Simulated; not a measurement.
Md4+, configuration [Rn] 5f11. Calculated with a radial shooting solver on a logarithmic mesh with Libxc functionals: Dirac Kohn-Sham, PBE, spin-unpolarised, spherical densities, finite nucleus; open shells fill j = l - 1/2 first; Fermi nuclear charge, rms radius 5.89 fm (estimated from 0.836 A^(1/3) + 0.57 fm).

Normalised radial functions P(r) = r R(r) (large component), r in bohr:

r	5d3/2	6d5/2
0.0009116	0.0001	0.0000
0.001427	0.0003	0.0000
0.002251	0.0008	0.0001
0.003552	0.0021	0.0003
0.005604	0.0059	0.0010
0.008771	0.0166	0.0033
0.01384	0.0462	0.0104
0.02183	0.1211	0.0302
0.03445	0.2777	0.0751
0.05435	0.4977	0.1441
0.08507	0.5425	0.1703
0.1342	0.0029	0.0198
0.2118	-0.7615	-0.2237
0.3341	-0.2421	-0.0768
0.5229	1.1549	0.3386
0.825	1.1780	0.1162
1.302	0.3522	-0.5681
2.054	0.0308	-0.7631
3.215	0.0005	-0.3897
5.072	0.0000	-0.0607

5d3/2: eigenvalue -199.03 eV, 2 radial nodes at r = 0.134, 0.361 bohr, <r> = 0.711 bohr, 90 % of the charge inside 1.03 bohr. 6d5/2 (empty): eigenvalue -34.765 eV, 3 radial nodes at r = 0.139, 0.361, 0.894 bohr, <r> = 2.13 bohr, 90 % of the charge inside 3.11 bohr.

Timing: the calculation behind this took 0.22 s (wall time) on one thread (processor not recorded).
